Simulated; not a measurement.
Values are calculated unless marked as measured or tabulated.
No34+, configuration [Xe] 4f14. Level of theory: scalar-relativistic Kohn-Sham, PBE, spin-polarised, spherical densities, finite nucleus; Fermi nuclear charge, rms radius 5.9 fm (estimated from 0.836 A^(1/3) + 0.57 fm) (a radial shooting solver on a logarithmic mesh with Libxc functionals).

X-ray form factor f0, the Fourier transform of the density (f0(0) = 68):

sin(theta)/lambda (1/angstrom),f0 (electrons)
0.05,67.886
0.1,67.547
0.15,66.988
0.2,66.220
0.25,65.257
0.3,64.116
0.4,61.377
0.5,58.176
0.6,54.692
0.8,47.521
1,40.844
1.25,33.832
1.5,28.312
2,20.653

The run behind this needed 0.26 s of wall time on one thread (processor not recorded).
